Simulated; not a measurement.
Db2+, 103 electrons, occupied as [Rn] 5f14 6d2 7s1. Calculated with a radial shooting solver on a logarithmic mesh with Libxc functionals: Dirac Kohn-Sham, PBE, spin-unpolarised, spherical densities, finite nucleus; open shells are shared between the two j in proportion to 2j + 1; Fermi nuclear charge, rms radius 5.96 fm (estimated from 0.836 A^(1/3) + 0.57 fm).

Spin-orbit splittings of the eigenvalues, e(l+1/2) - e(l-1/2), with zeta = 2 splitting/(2l+1) and mean radii in bohr:

shell  occ.  splitting (eV)  zeta (eV)  <r> j=l-1/2  <r> j=l+1/2
2p        6            7571       5048      0.03592      0.04810
3p        6            1803       1202       0.1111       0.1328
3d       10           331.9      132.8       0.1136       0.1197
4p        6           500.1      333.4       0.2531       0.2937
4d       10           85.91      34.36       0.2861       0.2974
4f       14           24.53      7.009       0.2781       0.2834
5p        6           135.1      90.08       0.5285       0.6119
5d       10           19.69      7.875       0.6598       0.6872
5f       14           3.339     0.9539       0.8865       0.9125
6p        6           22.84      15.23        1.218        1.476
6d        2           1.497     0.5987        2.094        2.222
7p        0           2.724      1.816        3.268        3.849

The run behind this took 0.3 s on one thread of Arm Neoverse N1. The host was shared with other jobs.
